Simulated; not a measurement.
Molecule: C$_{2}$H$_{8}$GeO, charge 0, multiplicity 1. SMILES: CC[O][GeH3]

Atoms: C1, C2, O3, Ge4, H5, H6, H7, H8, H9, H10, H11, H12. Bonds: C1-C2, C1-H5, C1-H6, C1-H7, C2-O3, C2-H8, C2-H9, O3-Ge4, Ge4-H10, Ge4-H11, Ge4-H12.

Optimised bond lengths (Å) and angles (degrees) at several levels: PBE/def2-TZVP with the program; r2SCAN/def2-TZVP with the program; B3LYP-D3(BJ)/def2-TZVP with the program; PBE0/def2-TZVP with the program; wB97X-V/def2-TZVP with the program.

| coordinate | PBE/def2-TZVP | r2SCAN/def2-TZVP | B3LYP-D3(BJ)/def2-TZVP | PBE0/def2-TZVP | wB97X-V/def2-TZVP |
|---|---|---|---|---|---|
| C1-C2 | ___ | 1.512 | 1.515 | 1.510 | 1.516 |
| C1-H5 | ___ | 1.092 | 1.091 | 1.092 | 1.093 |
| C1-H7 | ___ | 1.093 | 1.092 | 1.093 | 1.094 |
| C2-O3 | ___ | 1.424 | 1.422 | 1.412 | 1.420 |
| C2-H8 | ___ | 1.101 | 1.099 | 1.101 | 1.101 |
| O3-Ge4 | ___ | 1.783 | 1.789 | 1.779 | 1.779 |
| Ge4-H10 | ___ | 1.528 | 1.532 | 1.531 | 1.528 |
| Ge4-H11 | ___ | 1.539 | 1.543 | 1.542 | 1.539 |
| C2-C1-H5 | ___ | 110.3 | 110.4 | 110.4 | 110.2 |
| C2-C1-H7 | ___ | 110.5 | 110.5 | 110.5 | 110.5 |

Question: Fill in the missing entries.

Answer: 
- C1-C2, PBE/def2-TZVP: 1.518
- C1-H5, PBE/def2-TZVP: 1.099
- C1-H7, PBE/def2-TZVP: 1.100
- C2-O3, PBE/def2-TZVP: 1.431
- C2-H8, PBE/def2-TZVP: 1.109
- O3-Ge4, PBE/def2-TZVP: 1.804
- Ge4-H10, PBE/def2-TZVP: 1.541
- Ge4-H11, PBE/def2-TZVP: 1.553
- C2-C1-H5, PBE/def2-TZVP: 110.5
- C2-C1-H7, PBE/def2-TZVP: 110.4
